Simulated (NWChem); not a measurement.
Species: InH3O2F2; SMILES of its parts O.[OH][In]([F])[F]

```xyz
8

In    -0.0059     0.1959     0.1045
F      0.6730    -1.3521     1.1517
F      1.3517     1.4974    -0.4157
O     -1.9591     0.5543     0.1310
H     -2.1519     1.4837    -0.0401
O      0.0448    -1.5938    -1.3264
H     -0.8267    -1.9341    -1.5697
H      0.3575    -2.1380    -0.5725
```
Atoms are numbered in this order, from 1.

All runs: NWChem. Geometry: optimised at PBE0/def2-SVP. def2 effective core potentials on In; no spin-orbit coupling.

Question: Predict the results for PW91/def2-SVP. Quantities: highest occupied level (eV); orbital gap (eV); dipole (D).

Answer: The highest occupied level (eV) is -6.94, the orbital gap (eV) comes out as 4.11 and the dipole (D) is 3.31.
